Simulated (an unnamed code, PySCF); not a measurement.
Gas-phase reaction R1 + 2 R2 → P1, each structure at its B3LYP-D3(BJ)/def2-TZVP stationary point, reached from a drawn start (curvature not checked).
R1: O2Sn (SMILES [O]=[Sn]=[O]), charge 0, multiplicity 1.
P1: H4O4Sn (SMILES [OH][Sn]([OH])([OH])[OH]), charge 0, multiplicity 1.
R2: H2O (SMILES O), charge 0, multiplicity 1.

P less R. No zero-point or thermal terms; no spin–orbit coupling. One arrangement of each flexible species, with no search for the lowest.

The values were computed with the unnamed code; PySCF for the D3/D4 terms. No computed number here is a measurement. Elements past Kr take the def2 small-core potentials, without spin–orbit coupling.

### Question
One of these levels gives -530.2 kJ/mol for the reaction energy. Which?
(A) HF/def2-TZVPP
(B) BLYP-D4/def2-TZVPP
(C) B3LYP-D3(BJ)/def2-TZVPP
(D) BHLYP/def2-TZVPP

### Answer
A, HF/def2-TZVPP. The others give -364.1 (BLYP-D4/def2-TZVPP), -417.9 (B3LYP-D3(BJ)/def2-TZVPP), -476.1 (BHLYP/def2-TZVPP)
